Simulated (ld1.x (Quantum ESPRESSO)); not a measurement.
Scattering properties, PAW potential for tantalum

Ta (Z = 73), PAW, made with ld1.x (Quantum ESPRESSO) 7.5 (PBE, non-relativistic). Core [Kr] 4d10 4f14, reference 5s2 5p6 5d3 6s1.75 6p0.25. Waves: 5s (bound): rcut 1.65, rcutus 2.15 bohr; 6s (bound): rcut 1.65, rcutus 2.15 bohr; 5p (bound): rcut 2.05, rcutus 2.25 bohr; 6p (bound): rcut 2.05, rcutus 2.25 bohr; 5d (bound): rcut 1.75, rcutus 2.40 bohr; 5d channel at 3.7 Ry: rcut 1.75, rcutus 2.40 bohr. Local part: all-electron potential smoothed inside 1.90 bohr (lloc = -1). Core correction: Bessel-smoothed model core inside 1.65 bohr. Augmentation charge: BESSEL, radius 1.45 bohr.

The phase is arctan(r·u′/u) with u = r·R(r), unwrapped; energies in Ry, scanned from -6 to 5 Ry. A pole is an energy at which the radial function vanishes at the test radius. The pseudo phase is shifted by a multiple of π to meet the all-electron one at the reference energy, and phase errors are pseudo minus all-electron; the curves can meet again beyond the range given. Levels narrower than the energy grid can be missing from the lists of poles.

```
channel  radius (bohr)  reference energy (Ry)  poles, all-electron       poles, pseudo  unbroken range about the reference energy with phases within 0.05 rad  phase error 1 Ry above the reference energy (rad)
      s           2.59                  -0.35          -4.39, 3.30         -4.39, 3.33                                                        the whole range                                             +0.001
      p           2.59                  -0.12          -2.61, 4.59  -4.70, -2.61, 4.19                                                            -4.5 to 1.1                                             -0.027
      d           2.59                  -0.37                 0.34                0.34                                                        the whole range                                             -0.003
```

The ghost test of this file was not conclusive. Its overlap operator is not positive definite in a basis up to 400 Ry (lowest eigenvalue p -0.28), so the file is unfit for use: the generalised eigenproblem breaks down once the basis is large enough, and its test numbers describe a broken file.

Phases in the s channel:

```tsv
E (Ry)	all-electron	pseudo
-6.00	1.385	1.385
-5.48	1.366	1.366
-4.96	1.323	1.323
-4.44	-1.461	-1.461
-3.92	-1.743	-1.743
-3.40	-1.783	-1.783
-2.88	-1.817	-1.817
-2.36	-1.856	-1.856
-1.84	-1.911	-1.911
-1.32	-1.998	-1.998
-0.80	-2.161	-2.161
-0.28	-2.551	-2.551
0.24	-3.461	-3.460
0.76	-4.160	-4.159
1.28	-4.428	-4.427
1.80	-4.554	-4.553
2.32	-4.627	-4.626
2.84	-4.678	-4.676
3.36	-4.716	-4.714
3.88	-4.750	-4.746
4.40	-4.781	-4.777
4.92	-4.813	-4.807
```

Time and hardware: the calculation behind this took 2.1 s on one thread (processor not recorded).
